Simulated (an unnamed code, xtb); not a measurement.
One start, two levels: Ga(Me)2 (intended: SMILES [CH3][Ga][CH3]), bond C2-H4 stretched by 0.9 A.

```xyz
9

Ga     0.4222     1.0375     0.0895
C     -0.5342     0.2898    -1.7001
H      0.0667     0.4866    -2.5905
H     -2.3337     1.0980    -1.9648
H     -0.6500    -0.7911    -1.5885
C      0.7190    -0.3388     1.7288
H      1.4025    -1.1304     1.4087
H     -0.2342    -0.7979     2.0050
H      1.1420     0.1464     2.6119
```
Charge 0, spin multiplicity 2.

With GFN2-xTB as run in xtb the first stationary point (probably a shallow saddle point (42i cm⁻¹; another run reaches a lower structure with the same bonds); C1) lies 282.4 kJ/mol below the start; after following the imaginary mode down by a further 0.40 kJ/mol, the intended bonds are there; point group Cs.

Problem. What does B3LYP (VWN5)/def2-TZVP, unrestricted (unnamed code) give from the same start?

Solution. The same connectivity: the first stationary point (minimum) lies 348.7 kJ/mol below the start; the intended bonds are there; point group Cs.
Distances (Å): Ga1–C2 2.023, Ga1–C6 2.023, C2–H3 1.088, C2–H4 1.094, C2–H5 1.094, C6–H7 1.094, C6–H8 1.094, C6–H9 1.088; angles (°): C2–Ga1–C6 118.0, Ga1–C2–H3 112.9, Ga1–C2–H4 108.6, Ga1–C2–H5 108.6, H3–C2–H4 109.2, H3–C2–H5 109.2, H4–C2–H5 108.2, Ga1–C6–H7 108.6, Ga1–C6–H8 108.6, Ga1–C6–H9 112.9, H7–C6–H8 108.2, H7–C6–H9 109.2, H8–C6–H9 109.2. GFN2-xTB: This xTB method has no spin polarisation; the multiplicity only sets the occupations.
B3LYP (VWN5): <S²> = 0.75. Bonds are judged by distance (1.2 times the sum of covalent radii, 1.32 for bridging hydrogen, 1.5 where pieces are held stiffly; atoms across a flat four-ring of two O, N, S or halogen bridges, and doubly bridged s-block atoms, are not joined).
